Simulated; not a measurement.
Molecular dynamics of AsH$_{4}$Si, charge -1

Input:

```yaml
crystal:
  periodic: [false, false, false]
  atoms:
    - { symbol: Si, position_ang: [0.1535, -0.830012, 0.244859] }
    - { symbol: As, position_ang: [-0.111937, 1.429585, -0.77033] }
    - { symbol: H, position_ang: [1.215448, -1.336224, -0.701794] }
    - { symbol: H, position_ang: [-1.051168, -1.74602, -0.036441] }
    - { symbol: H, position_ang: [0.72476, 0.558411, 0.808995] }
    - { symbol: H, position_ang: [-0.930603, 1.92426, 0.454719] }
total_charge: -1
basis:
  gaussian: { orbitals: def2-TZVP }
hamiltonian:
  xc: blyp
  dispersion: d4
md:
  timestep: 0.5
  n_steps: 200
  ensemble: nve
  temperature: 100.0
  initial_velocities: maxwell_boltzmann
  seed: 9706
```

Run as:

```bash
$ dft run input.yaml --threads 2 --pin off --max-ram 3072MiB --backend cpu --events-out ev --progress --plain --runs-dir out
```

It starts at the highest image of a converged band, a first-order saddle point between two minima.

Output, in part (step lines, the closing report, with atoms numbered from 0):

```
md step     0: t =     0.00 fs  T =   100.0 K  F+E_penalty+E_count = -68784.63297025 eV  E_kin = 0.051704 eV  conserved = -68784.58126625 eV  (27 SCF iters)
md step     1: t =     0.50 fs  T =    98.9 K  F+E_penalty+E_count = -68784.63240583 eV  E_kin = 0.051147 eV  conserved = -68784.58125887 eV  (30 SCF iters)
md step     2: t =     1.00 fs  T =    95.7 K  F+E_penalty+E_count = -68784.63070080 eV  E_kin = 0.049456 eV  conserved = -68784.58124469 eV  (30 SCF iters)
md step     3: t =     1.50 fs  T =    90.6 K  F+E_penalty+E_count = -68784.62806856 eV  E_kin = 0.046843 eV  conserved = -68784.58122557 eV  (30 SCF iters)
md step     4: t =     2.00 fs  T =    84.3 K  F+E_penalty+E_count = -68784.62480346 eV  E_kin = 0.043600 eV  conserved = -68784.58120370 eV  (30 SCF iters)
md step     5: t =     2.50 fs  T =    77.5 K  F+E_penalty+E_count = -68784.62124578 eV  E_kin = 0.040064 eV  conserved = -68784.58118132 eV  (30 SCF iters)
md step     6: t =     3.00 fs  T =    70.8 K  F+E_penalty+E_count = -68784.61774638 eV  E_kin = 0.036586 eV  conserved = -68784.58116047 eV  (30 SCF iters)
md step     7: t =     3.50 fs  T =    64.8 K  F+E_penalty+E_count = -68784.61463441 eV  E_kin = 0.033492 eV  conserved = -68784.58114276 eV  (31 SCF iters)
[... lines left out ...]
Total energy: -68785.22291427 eV, -2527.8103178008 hartree
Atom 0 at     0.133742    -1.002676     0.327267 Å, force     0.411456    -0.615704    -1.287772 eV/Å
Atom 1 at    -0.124583     1.483415    -0.778444 Å, force     1.377934    -1.052598     0.234419 eV/Å
Atom 2 at     1.336524    -1.209958    -0.739993 Å, force    -0.145050     0.329264     0.762764 eV/Å
Atom 3 at    -0.525677    -2.079025    -0.710069 Å, force    -0.404345     0.670926     0.465963 eV/Å
Atom 4 at     1.413145     1.290551    -0.141090 Å, force    -1.438936     0.736523    -0.441103 eV/Å
Atom 5 at    -0.775113     2.208645     0.423632 Å, force     0.198942    -0.068411     0.265730 eV/Å
Dipole moment:    -0.171569     0.940813    -0.244904 e Å
```

The steps, from the saved trajectory:

```json
{"time (fs)": "0.0", "T (K)": "100", "potential energy less start (eV)": "0.000", "conserved less start (meV/atom)": "0.00"}
{"time (fs)": "3.0", "T (K)": "71", "potential energy less start (eV)": "0.015", "conserved less start (meV/atom)": "0.02"}
{"time (fs)": "6.0", "T (K)": "60", "potential energy less start (eV)": "0.021", "conserved less start (meV/atom)": "0.02"}
{"time (fs)": "9.0", "T (K)": "102", "potential energy less start (eV)": "-0.001", "conserved less start (meV/atom)": "0.01"}
{"time (fs)": "12.0", "T (K)": "161", "potential energy less start (eV)": "-0.031", "conserved less start (meV/atom)": "0.03"}
{"time (fs)": "15.0", "T (K)": "370", "potential energy less start (eV)": "-0.139", "conserved less start (meV/atom)": "0.05"}
{"time (fs)": "18.0", "T (K)": "788", "potential energy less start (eV)": "-0.356", "conserved less start (meV/atom)": "-0.01"}
{"time (fs)": "21.0", "T (K)": "1189", "potential energy less start (eV)": "-0.563", "conserved less start (meV/atom)": "0.04"}
{"time (fs)": "24.0", "T (K)": "1821", "potential energy less start (eV)": "-0.891", "conserved less start (meV/atom)": "-0.11"}
{"time (fs)": "27.0", "T (K)": "2063", "potential energy less start (eV)": "-1.016", "conserved less start (meV/atom)": "-0.15"}
{"time (fs)": "30.0", "T (K)": "1701", "potential energy less start (eV)": "-0.828", "conserved less start (meV/atom)": "-0.02"}
{"time (fs)": "33.0", "T (K)": "1492", "potential energy less start (eV)": "-0.719", "conserved less start (meV/atom)": "0.03"}
{"time (fs)": "36.0", "T (K)": "1699", "potential energy less start (eV)": "-0.827", "conserved less start (meV/atom)": "-0.06"}
{"time (fs)": "39.0", "T (K)": "1774", "potential energy less start (eV)": "-0.866", "conserved less start (meV/atom)": "-0.18"}
{"time (fs)": "42.0", "T (K)": "1235", "potential energy less start (eV)": "-0.586", "conserved less start (meV/atom)": "0.06"}
{"time (fs)": "45.0", "T (K)": "937", "potential energy less start (eV)": "-0.433", "conserved less start (meV/atom)": "-0.08"}
{"time (fs)": "48.0", "T (K)": "507", "potential energy less start (eV)": "-0.211", "conserved less start (meV/atom)": "0.00"}
{"time (fs)": "51.0", "T (K)": "228", "potential energy less start (eV)": "-0.066", "conserved less start (meV/atom)": "0.08"}
{"time (fs)": "54.0", "T (K)": "523", "potential energy less start (eV)": "-0.219", "conserved less start (meV/atom)": "0.00"}
{"time (fs)": "57.0", "T (K)": "961", "potential energy less start (eV)": "-0.445", "conserved less start (meV/atom)": "-0.08"}
{"time (fs)": "60.0", "T (K)": "1234", "potential energy less start (eV)": "-0.586", "conserved less start (meV/atom)": "0.04"}
{"time (fs)": "63.0", "T (K)": "1652", "potential energy less start (eV)": "-0.804", "conserved less start (meV/atom)": "-0.15"}
{"time (fs)": "66.0", "T (K)": "1557", "potential energy less start (eV)": "-0.754", "conserved less start (meV/atom)": "-0.04"}
{"time (fs)": "69.0", "T (K)": "1400", "potential energy less start (eV)": "-0.672", "conserved less start (meV/atom)": "0.04"}
{"time (fs)": "72.0", "T (K)": "1661", "potential energy less start (eV)": "-0.807", "conserved less start (meV/atom)": "-0.03"}
{"time (fs)": "75.0", "T (K)": "1945", "potential energy less start (eV)": "-0.955", "conserved less start (meV/atom)": "-0.18"}
{"time (fs)": "78.0", "T (K)": "1547", "potential energy less start (eV)": "-0.748", "conserved less start (meV/atom)": "0.03"}
{"time (fs)": "81.0", "T (K)": "1220", "potential energy less start (eV)": "-0.580", "conserved less start (meV/atom)": "-0.10"}
{"time (fs)": "84.0", "T (K)": "703", "potential energy less start (eV)": "-0.312", "conserved less start (meV/atom)": "-0.01"}
{"time (fs)": "87.0", "T (K)": "336", "potential energy less start (eV)": "-0.122", "conserved less start (meV/atom)": "0.07"}
{"time (fs)": "90.0", "T (K)": "594", "potential energy less start (eV)": "-0.256", "conserved less start (meV/atom)": "-0.08"}
{"time (fs)": "93.0", "T (K)": "736", "potential energy less start (eV)": "-0.329", "conserved less start (meV/atom)": "-0.03"}
{"time (fs)": "96.0", "T (K)": "1107", "potential energy less start (eV)": "-0.522", "conserved less start (meV/atom)": "-0.13"}
{"time (fs)": "99.0", "T (K)": "1329", "potential energy less start (eV)": "-0.636", "conserved less start (meV/atom)": "-0.13"}
```

All steps were run. The conserved energy stayed within 0.24 meV per atom of its start (net change -0.043 meV per atom), so the integration is sound. The system heated up, since it started high on the potential surface and ran downhill. A run of 0.1 ps of so small a system gives no equilibrium averages. The orbitals stay closed-shell, which can raise the energy where a bond breaks towards radicals; this wasn't checked here. Limits of this set-up: an anion without diffuse functions, the dipole of an ion depends on the origin.

The step under study would form Si1–H5 and break As2–H5. These pairs go: Si1–H5 1.60 → 2.67 Å, As2–H5 1.99 → 1.68 Å. In the last frame they stand as before the step (other bonds may differ from the relaxed reactants and products). It ends as one piece, AsH4Si (total charge -1). Pairs count as bonded within 1.25 times the sum of covalent radii (0.12 Å more for H–H).

Last frame:

```xyz
6
Properties=species:S:1:pos:R:3
Si 0.134 -1.003 0.327
As -0.125 1.483 -0.778
H 1.337 -1.210 -0.740
H -0.526 -2.079 -0.710
H 1.413 1.291 -0.141
H -0.775 2.209 0.424
```

Run time: 2.8 min on 2 threads of Intel(R) Xeon(R) 6975P-C (Granite Rapids), on a shared host, peak memory 0.18 GiB.
